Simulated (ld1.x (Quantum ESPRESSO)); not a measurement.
## Varying the TM potential for thorium

Base potential:

ld1.x (Quantum ESPRESSO) 7.5 input, shortened:

```
&input
   title='Th', zed=90., rel=2, dft='PBESOL', iswitch=3,
   config='[Rn] 5f0 6d2 7s2 7p0', rel_dist='average'
 /
 &inputp
   pseudotype=2, tm=.true., lloc=0,
   nlcc=.false.
 /
4
6P  2  1   6.00   0.00  2.20  2.20  0.0
6D  3  2   2.00   0.00  3.35  3.35  0.0
5F  4  3   0.00   0.00  1.90  1.90  0.0
7S  1  0   2.00   0.00  3.80  3.80  0.0
 &test
   configts(1)='5f0 6p6 6d2 7s2 7p0'
 /
```

Open shells are filled in proportion to 2j + 1 (rel_dist='average').

All-electron outer shells of the reference configuration (PBEsol, scalar-relativistic, ld1.x):

```
shell  level (eV)  outermost node (bohr)  outermost maximum (bohr)
   5d      -90.87                   0.44                      0.83
   6s      -45.96                   0.81                      1.40
   6p      -23.35                   0.93                      1.67
   7s       -4.45                   1.82                      3.53
   5f       -3.84                   0.46                      1.15
   6d       -3.10                   1.13                      2.43
   7p       -1.23                   2.27                      4.83
```

Cutoffs, loose and tight: the cutoffs (Ry, on a coarse ladder) from which the occupation-weighted sum of valence levels, in a spherical-Bessel basis at the reference potential, stays within 10 and 1 mRy of its value at 400 Ry. They do not see the model core or the augmentation charge, which bear on the density cutoff. Test errors are all-electron minus pseudo excitation energies from the reference, over the configurations 5f0 6p6 6d2 7s1 7p0; 5f0 6p6 6d2 7s0 7p0; 5f0 6p6 6d1 7s0 7p0; 5f1 6p6 6d2 7s0 7p0; 5f1 6p6 6d1 7s2 7p0; 5f0 6p6 6d2 7s1.5 7p0; 5f1 6p6 6d1 7s1 7p0. A dash means not determined; rows that change the core or the reference have their own tests. The largest error is taken over the tests solved by every variant that gives reliable tests at all: 5f0 6p6 6d1 7s0 7p0; 5f0 6p6 6d2 7s0 7p0; 5f0 6p6 6d2 7s1 7p0; 5f0 6p6 6d2 7s1.5 7p0; 5f1 6p6 6d1 7s2 7p0; 5f1 6p6 6d2 7s0 7p0.

For the base: The cutoffs count occupied waves only; the empty 5f level needs 70 Ry at the loose tolerance.

| change | outcome | cutoff, loose | cutoff, tight | bound ghosts | largest test error (meV) |
| --- | --- | --- | --- | --- | --- |
| base | generated | 30 Ry | 45 Ry | none | -282 |
| core correction a·sin(br)/r model core inside 0.86 bohr | generated | 30 Ry | 45 Ry | none | -487 |
| core correction a·sin(br)/r model core inside 1.08 bohr | generated | 30 Ry | 45 Ry | none | -486 |
| core correction a·sin(br)/r model core inside 1.26 bohr | generated | 30 Ry | 45 Ry | none | -480 |
| core correction a·sin(br)/r model core inside 1.48 bohr | generated | 30 Ry | 45 Ry | none | -462 |
| core correction a·sin(br)/r model core inside 1.84 bohr | generated | 30 Ry | 45 Ry | none | -417 |
| core correction a·sin(br)/r model core inside 1.96 bohr | generated | 30 Ry | 45 Ry | none | -400 |

Task: What comes out with this change to the base: core correction a·sin(br)/r model core inside 2.24 bohr?

Result: outcome: generated; cutoff, loose: 30 Ry; cutoff, tight: 45 Ry; bound ghosts: none; largest test error (meV): -354.

Run times: 8 timed runs behind this took 4.2 to 6.6 s of wall time each (median 4.6 s), on one thread (processor not recorded).
